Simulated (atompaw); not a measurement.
**gold (Au): PAW (atompaw) pseudisation with PBEsol, scalar-relativistic reference atom.**

gold, PAW, made with atompaw 4.2.0.5 (PBEsol, scalar-relativistic). Core [Xe] 4f14, reference 5d10 6s0 6p1. Waves: 6s (bound, empty): rc 1.85 bohr; 6s channel at -0.2 Ry: rc 1.85 bohr; 6p (bound): rc 3.00 bohr; 6p channel at 0.2 Ry: rc 3.00 bohr; 5d (bound): rc 1.35 bohr; 5d channel at 2.25 Ry: rc 3.00 bohr. Local part: troulliermartins scheme with l = 3 at 0.5 Ry, radius 2.00 bohr. Core correction: smooth core density matched at 2.80 bohr. Augmentation charge: sinc compensation charge, radius 2.40 bohr; PAW radius 3.00 bohr; waves and projectors: custom rrkj gramschmidtortho.

All-electron outer shells of the reference configuration (PBEsol, scalar-relativistic, ld1.x):

```json
{"shell": "4f", "level (eV)": "-83.36", "outermost node (bohr)": "–", "outermost maximum (bohr)": "0.37"}
{"shell": "5p", "level (eV)": "-62.03", "outermost node (bohr)": "0.52", "outermost maximum (bohr)": "0.96"}
{"shell": "5d", "level (eV)": "-9.03", "outermost node (bohr)": "0.56", "outermost maximum (bohr)": "1.21"}
{"shell": "6s", "level (eV)": "-7.39", "outermost node (bohr)": "1.11", "outermost maximum (bohr)": "2.27"}
{"shell": "6p", "level (eV)": "-1.81", "outermost node (bohr)": "1.32", "outermost maximum (bohr)": "3.38"}
```

Task: Does this generation succeed?

Result: No. atompaw 4.2.0.5 stopped with "atompaw: The overlap operator has at least one negative eigenvalue!": the overlap operator built from these waves and projectors is not positive definite.

The atompaw run behind this lasted 15 s of wall time on one thread (processor not recorded).
